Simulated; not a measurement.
Harmonic frequencies (cm⁻¹) at PBE0-D4/def2-TZVP from the program: 116, 220, 268, 459, 643, 655, 716, 759, 844, 886, 946, 2119, 2163, 3450, 3889.

Each molecule was computed in one conformer, which needn't be the lowest.

Q: Which molecule is it?
A. `[O][Si](O)(Cl)Cl`•
B. `O[Si](O)F`•
C. `[NH][SiH3]`•
D. `[NH][GeH2][OH]`•

A: D.

Wall times of runs on species here: PBE0-D4/def2-TZVP vibrational analysis (4 runs), 31 s to 2 min each. They ran on 2 to 4 threads of Arm Neoverse V1 (where recorded). Some shared hosts; development build.
